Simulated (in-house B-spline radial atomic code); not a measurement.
**Lr⁷⁺: [Xe] 4f14 5d10 5f11 6s1 6p6 (with a hole in an inner shell)**

Method: Dirac-Hartree-Fock, average of configuration, Fermi nucleus of rms radius 5.94651 fm. Calculated with a B-spline radial code for spherical atoms.

Screening seen three ways: the hydrogenic charge with the same mean radius, Z_r = [3n² - l(l+1)]/(2<r>), the one with the same energy, Z_e = n√(-2ε), and Slater's rules. Values are occupation-weighted means over j. An effective charge above Z reflects the relativistic contraction of the inner shells.

```json
{"shell": "1s", "electrons": "2", "ε (eV)": "-154300", "<r> (bohr)": "0.01143", "Z_r": "131.22", "Z_e": "106.49", "Slater": "102.70"}
{"shell": "2s", "electrons": "2", "ε (eV)": "-30443", "<r> (bohr)": "0.04703", "Z_r": "127.58", "Z_e": "94.61", "Slater": "98.85"}
{"shell": "2p", "electrons": "6", "ε (eV)": "-24907", "<r> (bohr)": "0.04527", "Z_r": "110.46", "Z_e": "85.57", "Slater": "98.85"}
{"shell": "3s", "electrons": "2", "ε (eV)": "-8129", "<r> (bohr)": "0.1233", "Z_r": "109.52", "Z_e": "73.33", "Slater": "91.75"}
{"shell": "3p", "electrons": "6", "ε (eV)": "-6588.4", "<r> (bohr)": "0.129", "Z_r": "96.89", "Z_e": "66.02", "Slater": "91.75"}
{"shell": "3d", "electrons": "10", "ε (eV)": "-5168.4", "<r> (bohr)": "0.1202", "Z_r": "87.32", "Z_e": "58.47", "Slater": "81.85"}
{"shell": "4s", "electrons": "2", "ε (eV)": "-2331.9", "<r> (bohr)": "0.2655", "Z_r": "90.40", "Z_e": "52.37", "Slater": "75.25"}
{"shell": "4p", "electrons": "6", "ε (eV)": "-1816.6", "<r> (bohr)": "0.2878", "Z_r": "79.91", "Z_e": "46.22", "Slater": "75.25"}
{"shell": "4d", "electrons": "10", "ε (eV)": "-1285.3", "<r> (bohr)": "0.3005", "Z_r": "69.89", "Z_e": "38.88", "Slater": "63.85"}
{"shell": "4f", "electrons": "14", "ε (eV)": "-803.62", "<r> (bohr)": "0.2897", "Z_r": "62.14", "Z_e": "30.74", "Slater": "52.45"}
{"shell": "5s", "electrons": "2", "ε (eV)": "-646.37", "<r> (bohr)": "0.5394", "Z_r": "69.53", "Z_e": "34.46", "Slater": "45.35"}
{"shell": "5p", "electrons": "6", "ε (eV)": "-474.98", "<r> (bohr)": "0.6047", "Z_r": "60.36", "Z_e": "29.54", "Slater": "45.35"}
{"shell": "5d", "electrons": "10", "ε (eV)": "-287.5", "<r> (bohr)": "0.6982", "Z_r": "49.41", "Z_e": "22.98", "Slater": "31.85"}
{"shell": "6s", "electrons": "1", "ε (eV)": "-181.97", "<r> (bohr)": "1.129", "Z_r": "47.83", "Z_e": "21.94", "Slater": "16.25"}
{"shell": "6p", "electrons": "6", "ε (eV)": "-129.22", "<r> (bohr)": "1.337", "Z_r": "39.63", "Z_e": "18.49", "Slater": "16.25"}
{"shell": "5f", "electrons": "11", "ε (eV)": "-123.62", "<r> (bohr)": "0.8859", "Z_r": "35.56", "Z_e": "15.07", "Slater": "21.50"}
```

The least bound orbital is 6p3/2 at -120.8 eV, and it is also the most diffuse (<r> = 1.4 bohr). The part-filled 6s shell lies below the filled 6p shell in orbital energy.

Spin-orbit splittings of the orbital energies (j = l + 1/2 above j = l - 1/2 when positive): 2p 6836 eV, 3p 1634 eV, 3d 304.3 eV, 4p 454.6 eV, 4d 79.62 eV, 4f 22.22 eV, 5p 120.3 eV, 5d 18.33 eV, 6p 25.3 eV, 5f 3.164 eV.

For the 1s electron the small component carries 16.7 % of the norm, the zero-frequency Breit interaction raises the level by 766.1 eV, self-energy by 565.1 eV, and vacuum polarisation lowers it by 169.1 eV.

The density falls to 0.001 bohr⁻³ at 2.802 bohr; Σ<r²> = 35.581 bohr² gives, by the non-relativistic formula and without the paramagnetism of open shells, a Langevin diamagnetic susceptibility of -28.18×10⁻⁶ cm³/mol.

The run behind this took 1.4 s (wall time) on one thread (processor not recorded).
